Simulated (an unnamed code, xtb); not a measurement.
Ligand exchange: CH4O + SnH3(NH2) → H3NO + SnH3(CH3)

Species: CH4O (methanol) `CO`, singlet; SnH3(NH2), singlet; H3NO (hydroxylamine) `NO`, singlet; SnH3(CH3), singlet. The partners trade CH3 for NH2: O–CH3 and Sn–NH2 bonds give way to O–NH2 and Sn–CH3.

Shapes, held fixed at every level: PBE0-D4/def2-TZVP. Flexible molecules stand in one conformer, not always the lowest. Programs: unnamed code, xtb 6.7.1. The zero-point and thermal change to 298 K, harmonic and unscaled (PBE0-D4/def2-TZVP), is 0.0 kJ/mol.

Question: Estimate ΔH(298 K) of this reaction.

Answer: The highest level, CCSD(T)/def2-TZVPP, gives ΔH(298 K) = +138.9 kJ/mol; the levels span +34.8 to +155.7. GFN0-xTB strays far from the other rows. The column of differences is taken from that level and isn't an error. No measured value is set beside it here. For atoms past krypton def2 sets carry core potentials with scalar relativity. Outer-core shells of Sn are correlated, in sets that cover them unevenly. Core time is wall time times threads, on shared x86 and Arm servers, and rough.

```
                level                    kind  ΔH(298 K) (kJ/mol)  less CCSD(T)/def2-TZVPP core time (sum over the molecules)
             GFN0-xTB          semi-empirical               +34.8                   -104.1                                  –
        HF/def2-TZVPP            Hartree–Fock              +155.7                    +16.8                                  –
     SPW92/def2-TZVPP                     LDA              +130.4                     -8.5                              4.8 s
  B3LYP-D4/def2-TZVPP           global hybrid              +137.4                     -1.5                               12 s
r2SCAN0-D4/def2-TZVPP           global hybrid              +140.6                     +1.7                               16 s
   wB97M-V/def2-TZVPP  range-separated hybrid              +136.3                     -2.6                               37 s
        CCSD/def2-SVP   coupled cluster or CI              +135.0                     -3.9                                  –
   CCSD(T)/def2-TZVPP   coupled cluster or CI              +138.9                      0.0                            1.7 min
```

Time and hardware: 43 timed runs behind this, on 1 to 2 threads of various AMD EPYC, Arm Neoverse and Intel Xeon processors (where recorded). For example: B3LYP-D4/def2-TZVPP single point in the unnamed code (4 runs, 5 to 8 atoms), 0.76 to 2.7 s each on 2 threads; wB97M-V/def2-TZVPP single point in the unnamed code (4 runs, 5 to 8 atoms), 1.8 to 8.5 s each on 2 threads; PBE0-D4/def2-TZVP vibrational analysis in the unnamed code (4 runs, 5 to 8 atoms), 9 to 56 s each on 2 threads. The times give a sense of scale, and aren't a controlled comparison. Some hosts were shared, and the unnamed code was a development build.
